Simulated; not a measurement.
The multiplicity was assumed; other spin states weren't computed. def2 core potentials replace the inner electrons of W. The geometry has C4h symmetry (within 0.05 Å) and had no frequency check at the DFT level, so a distortion to lower symmetry isn't ruled out.

Cartesian coordinates (Å):
```xyz
90

W      0.0019     0.0024     1.0901
W      0.0001     0.0039    -1.0843
C      4.2383     0.4029     2.4098
C      2.8353    -0.1966     2.4309
N      2.1472    -0.0578     1.1571
C      2.8487    -0.0603     0.0007
N      2.1455    -0.0569    -1.1547
C      2.8314    -0.1964    -2.4297
C      4.2357     0.4004    -2.4108
C      4.9911    -0.1966    -1.2308
N      4.2552     0.0191    -0.0004
C      4.9932    -0.1938     1.2292
H      4.1742     1.5051     2.2880
H      4.7760     0.1926     3.3570
H      2.9071    -1.2761     2.7194
H      2.2224     0.2896     3.2228
H      2.2182     0.2911    -3.2205
H      2.9008    -1.2760    -2.7185
H      4.1740     1.5029    -2.2899
H      4.7716     0.1882    -3.3586
H      5.9913     0.2765    -1.1186
H      5.1775    -1.2878    -1.4175
H      5.9923     0.2811     1.1152
H      5.1820    -1.2844     1.4169
C     -0.3956     4.2372     2.4164
C      0.2024     2.8335     2.4352
N      0.0627     2.1476     1.1603
C      0.0656     2.8509     0.0050
N      0.0614     2.1494    -1.1515
C      0.2013     2.8373    -2.4254
C     -0.3940     4.2421    -2.4043
C      0.2039     4.9951    -1.2230
N     -0.0128     4.2575     0.0062
C      0.2015     4.9933     1.2369
H     -1.4980     4.1745     2.2948
H     -0.1846     4.7732     3.3644
H      1.2820     2.9038     2.7236
H     -0.2844     2.2199     3.2262
H     -0.2871     2.2258    -3.2171
H      1.2809     2.9060    -2.7144
H     -1.4966     4.1815    -2.2833
H     -0.1814     4.7793    -3.3513
H     -0.2679     5.9957    -1.1094
H      1.2953     5.1803    -1.4094
H     -0.2722     5.9932     1.1247
H      1.2924     5.1804     1.4244
C     -4.2332    -0.3952     2.4166
C     -2.8289     0.2015     2.4361
N     -2.1433     0.0634     1.1608
C     -2.8468     0.0684     0.0056
N     -2.1454     0.0657    -1.1510
C     -2.8334     0.2077    -2.4245
C     -4.2384    -0.3874    -2.4041
C     -4.9911     0.2090    -1.2220
N     -4.2534    -0.0092     0.0069
C     -4.9889     0.2042     1.2379
H     -4.1716    -1.4975     2.2935
H     -4.7689    -0.1849     3.3649
H     -2.8982     1.2807     2.7263
H     -2.2156    -0.2871     3.2261
H     -2.2222    -0.2794    -3.2171
H     -2.9020     1.2878    -2.7118
H     -4.1778    -1.4901    -2.2846
H     -4.7757    -0.1734    -3.3507
H     -5.9917    -0.2628    -1.1088
H     -5.1763     1.3007    -1.4070
H     -5.9892    -0.2684     1.1252
H     -5.1749     1.2951     1.4269
C      0.4022    -4.2344     2.4099
C     -0.1954    -2.8305     2.4318
N     -0.0583    -2.1429     1.1575
C     -0.0631    -2.8446     0.0012
N     -0.0611    -2.1415    -1.1542
C     -0.2027    -2.8276    -2.4289
C      0.3937    -4.2320    -2.4106
C     -0.2021    -4.9871    -1.2297
N      0.0156    -4.2511     0.0003
C     -0.1971    -4.9886     1.2303
H      1.5044    -4.1719     2.2866
H      0.1925    -4.7717     3.3575
H     -1.2744    -2.9009     2.7225
H      0.2932    -2.2181     3.2226
H      0.2839    -2.2146    -3.2205
H     -1.2827    -2.8967    -2.7161
H      1.4963    -4.1707    -2.2911
H      0.1801    -4.7681    -3.3581
H      0.2706    -5.9875    -1.1181
H     -1.2936    -5.1730    -1.4149
H      0.2760    -5.9886     1.1159
H     -1.2879    -5.1756     1.4192
```
Charge 0, spin multiplicity 1.

Problem. Predict the LUMO, HOMO–LUMO gap, dipole moment, total energy and HOMO from the program with PBE0-D3(BJ)/def2-SVP // PBE-D3(BJ)/def2-SVP.

Solution. 
```yaml
LUMO: 0.14 eV
HOMO–LUMO gap: 2.41 eV
dipole_moment: 0.01 D
total_energy: -1884.1916 Ha
HOMO: -2.27 eV
```
